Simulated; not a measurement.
All-electron atom: Ir6+ in [Xe] 4f(5/2: 6, 7/2: 7) 5d(3/2: 4, 5/2: 0) (not the ground configuration). Calculated with a radial shooting solver on a logarithmic mesh with Libxc functionals: Dirac Kohn-Sham, BLYP, spin-unpolarised, spherical densities, finite nucleus; Fermi nuclear charge, rms radius 5.4032 fm.

Radial electron density D(r) = 4 pi r^2 rho(r):

```
   r/bohr * D(r) (the largest magnitude, 141, reaches the edge; | marks zero)
0.0009966 |   *
 0.001319 |     *
 0.001745 |       *
 0.002309 |           *
 0.003055 |                *
 0.004042 |                      *
 0.005348 |                             *
 0.007075 |                                    *
 0.009362 |                                         *
  0.01239 |                                          *
  0.01639 |                                        *
  0.02169 |                                     *
  0.02869 |                                       *
  0.03796 |                                               *
  0.05023 |                                                      *
  0.06646 |                                                   *
  0.08794 |                                           *
   0.1164 |                                             *
    0.154 |                                                  *
   0.2037 |                                      *
   0.2695 |                          *
   0.3566 |                               *
   0.4718 |                           *
   0.6243 |              *
    0.826 |        *
    1.093 |     *
    1.446 |  *
    1.913 |*
    2.532 *
     3.35 *
    4.432 *
```

D(r) has 4 maxima, at r = 0.0119, 0.0536, 0.149, 0.389 bohr, and minima at 0.0231, 0.0960, 0.276 bohr, inside which lie 2.02, 11.06, 29.90 electrons.

Cost: the calculation behind this took 0.21 s of wall time on one thread (processor not recorded).
